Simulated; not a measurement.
Computed with an electronic-structure code on PBE0-D4/def2-TZVP structures; ΔE is electronic, products minus reactants. CCSD(T)/CBS is the MP2 limit (def2-TZVPP, def2-QZVPP) plus CCSD(T) − MP2 in def2-TZVPP, frozen cores. This one scheme is used for every species. Functionals use def2-TZVPP. B3LYP here is the variant with VWN-RPA as its local correlation; programs differ in this. HSE06 is defined as in plane-wave codes. Triplets are unrestricted, without spin–orbit coupling. Each species was taken in one conformer, which may not be the lowest.

Consider the formal loss of a carbene: `CBN(C)C` → `BN(C)C` + `[CH2]` (triplet).

`CBN(C)C`:

```xyz
15

C    -1.805   -1.145    0.323
B    -0.548   -0.747   -0.530
N     0.411    0.199   -0.171
C     1.542    0.509   -1.017
C     0.412    0.973    1.047
H    -2.713   -0.985   -0.268
H    -1.781   -2.222    0.529
H    -1.934   -0.629    1.276
H    -0.372   -1.290   -1.589
H     1.503   -0.095   -1.921
H     2.487    0.307   -0.498
H     1.541    1.569   -1.300
H    -0.446    0.723    1.666
H     1.324    0.786    1.627
H     0.378    2.047    0.826
```

`BN(C)C`:

Cartesian coordinates in Å:
```
B 1.272 -0.930 -0.115
N 0.157 -0.115 -0.014
C -1.195 -0.586 -0.212
C 0.227 1.294 0.300
H 2.356 -0.455 0.065
H 1.121 -2.089 -0.380
H -1.799 -0.427 0.688
H -1.185 -1.649 -0.445
H -1.679 -0.048 -1.035
H -0.329 1.517 1.218
H 1.265 1.591 0.437
H -0.210 1.896 -0.505
```

`[CH2]` (triplet):

Z-matrix (Å, degrees):
```
C
H 1 1.079
H 1 1.079 2 134.9
```

```
             level  ΔE (eV)  difference from CCSD(T)/CBS
       LDA (SPW92)     5.72                         0.81
            PBE-D4     4.99                         0.08
         revPBE-D4     4.84                        -0.07
           BLYP-D4     4.82                        -0.09
         r2SCAN-D4     4.70                        -0.21
           PBE0-D4     4.91                         0.00
          B3LYP-D4     4.83                        -0.08
        r2SCANh-D4     4.69                        -0.22
        r2SCAN0-D4     4.67                        -0.24
          HSE06-D4     4.91                         0.00
          BHLYP-D4     4.71                        -0.20
      CAM-B3LYP-D4     4.88                        -0.03
           ωB97X-V     5.01                         0.10
           ωB97M-V     4.94                         0.03
            B2PLYP     4.80                        -0.11
          PBE-QIDH     4.88                        -0.03
            revPBE     4.65                        -0.26
              BLYP     4.68                        -0.23
            r2SCAN     4.68                        -0.23
              PBE0     4.85                        -0.06
             B3LYP     4.73                        -0.18
           r2SCANh     4.67                        -0.24
           r2SCAN0     4.64                        -0.27
             HSE06     4.86                        -0.05
         CAM-B3LYP     4.82                        -0.09
           LC-ωPBE     4.80                        -0.11
RPA@PBE/def2-TZVPP     4.68                        -0.23
       HF/def2-SVP     3.42                        -1.49
     CCSD/def2-SVP     4.61                        -0.30
     HF/def2-TZVPP     3.33                        -1.58
    MP2/def2-TZVPP     4.92                         0.01
SCS-MP2/def2-TZVPP     4.90                        -0.01
   CCSD/def2-TZVPP     4.67                        -0.24
CCSD(T)/def2-TZVPP     4.79                        -0.12
     HF/def2-QZVPP     3.33                        -1.58
    MP2/def2-QZVPP     4.99                         0.08
SCS-MP2/def2-QZVPP     4.98                         0.07
      HF/CBS(def2)     3.33                        -1.58
     MP2/CBS(def2)     5.05                         0.14
    CCSD/CBS(def2)     4.79                        -0.12
       CCSD(T)/CBS     4.91                            0
```

**Question.** What do rigid-rotor, harmonic-oscillator terms from PBE0-D4/def2-TZVP frequencies (298.15 K, 1 bar) make of the CCSD(T)/CBS value? (Best estimate.)

**Answer.** The calculation gave: ΔZPE = -0.30 eV, ΔH = +4.66 eV, ΔS = 148 J/(mol·K), ΔG = +4.21 eV. Open shells count their whole term as degenerate.

Largest T1 diagnostic among the species: 0.012.

Leaving LDA and LC-ωPBE aside and taking each functional with its dispersion term where it has one, the values spread over 0.34 eV, from r2SCAN0-D4 to ωB97X-V. LDA lies +0.79 eV from PBE without D4. In def2-TZVPP, CCSD(T) changes the Hartree–Fock value by +1.45 eV (the triples alone add +0.12 eV) and MP2 changes it by +1.59 eV. The D4 term adds +0.10 eV with B3LYP and +0.06 eV with PBE0; it sums over pairs of atoms, weighted by their polarisabilities, and B3LYP, whose exchange is more repulsive, gets the larger term.

CCSD(T)/CBS has its own doubt, a few kJ/mol and more with outer-core shells, so smaller differences from it don't rank the levels.

Wall-clock times of runs on species here (3 to 15 atoms): LC-wPBE/def2-TZVPP single point (2 runs), 0.55 to 6.5 s each on 2 threads; PBE0-D4/def2-TZVPP single point (3 runs), 0.5 to 6 s each on 2 threads; CCSD(T)/def2-SVP single point (3 runs), 0.46 to 18 s each on 2 threads; B3LYP-D4/def2-TZVPP single point (3 runs), 0.66 to 10 s each on 2 threads; wB97X-V/def2-TZVPP single point (3 runs), 0.96 to 17 s each on 2 threads; PBE0-D4/def2-TZVP vibrational analysis (3 runs), 1.9 s to 5 min each on 2 threads, plus one NVIDIA H100 GPU for one of the runs. The processor was AMD EPYC 7R13 (where recorded). Some hosts and some GPUs were shared with other jobs. The program was a development build.
